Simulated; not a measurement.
All-electron atom: Cn I in [Rn] 5f14 6d10 7s2 (a chosen configuration; the ground configuration is not known).

All-electron calculation, scalar-relativistic Kohn-Sham, PBE, spin-polarised, spherical densities, finite nucleus; Fermi nuclear charge, rms radius 6.07 fm (estimated from 0.836 A^(1/3) + 0.57 fm). Program: a radial shooting solver on a logarithmic mesh with Libxc functionals.

Energy parts (hartree):
part                        energy
total                  -46909.0737
kinetic                 62071.0891
electron-nucleus      -125017.5931
Hartree                 16720.1241
exchange-correlation     -682.6938

Orbitals (lengths in bohr, moments of r in powers of bohr):
| orbital | occ. | eigenvalue (hartree) | <r^2> |
|---|---|---|---|
| 1s | 2 | -7061.265 | 0.0001407 |
| 2s | 2 | -1437.235 | 0.002044 |
| 2p | 6 | -1079.977 | 0.002131 |
| 3s | 2 | -384.9263 | 0.01331 |
| 3p | 6 | -289.6184 | 0.01600 |
| 3d | 10 | -231.6874 | 0.01369 |
| 4s | 2 | -109.6923 | 0.05948 |
| 4p | 6 | -78.85642 | 0.07541 |
| 4d | 10 | -56.81676 | 0.08139 |
| 4f | 14 | -36.35381 | 0.07360 |
| 5s | 2 | -28.25446 | 0.2296 |
| 5p | 6 | -18.00405 | 0.3087 |
| 5d | 10 | -9.99073 | 0.3968 |
| 5f | 14 | -2.66613 | 0.5852 |
| 6s | 2 | -4.98347 | 0.9576 |
| 6p | 6 | -2.24687 | 1.525 |
| 6d | 10 | -0.29730 | 3.611 |
| 7s | 2 | -0.34051 | 6.890 |

The highest occupied level is 6d at -8.090 eV. The electron density at the nucleus is 4.054e+07 e/bohr^3 (large components only). Summed over all electrons, <r^2> = 78.12 bohr^2, which gives a Langevin (diamagnetic) susceptibility term of -61.9 x 10^-6 cm^3/mol.

Run time: the calculation behind this took 0.4 s on one thread (processor not recorded).
